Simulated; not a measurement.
NbO3H. The state is a singlet with charge 0. Geometry relaxed at B3LYP-D4/def2-TZVP.

```tsv
atom	x (Å)	y (Å)	z (Å)
Nb1	-0.376	-0.084	-0.624
O2	-0.684	-1.740	-0.252
O3	-1.833	0.810	-0.391
O4	1.131	0.678	0.314
H5	1.762	0.337	0.952
```

In the def2 sets Nb takes a core potential; there is no spin–orbit coupling. The structure comes from a short search, and lower isomers may exist.

(1) Estimate the harmonic wavenumbers at RKS B3LYP-D4/def2-TZVP (unscaled). Is this a minimum?

Answers

(1) 161, 219, 288, 357, 528, 700, 956, 998, 3874 cm⁻¹. Yes, no mode is imaginary beyond noise. Zero-point energy 48.3 kJ/mol. Run time 45 s (2 threads of Arm Neoverse V2 on a shared host).
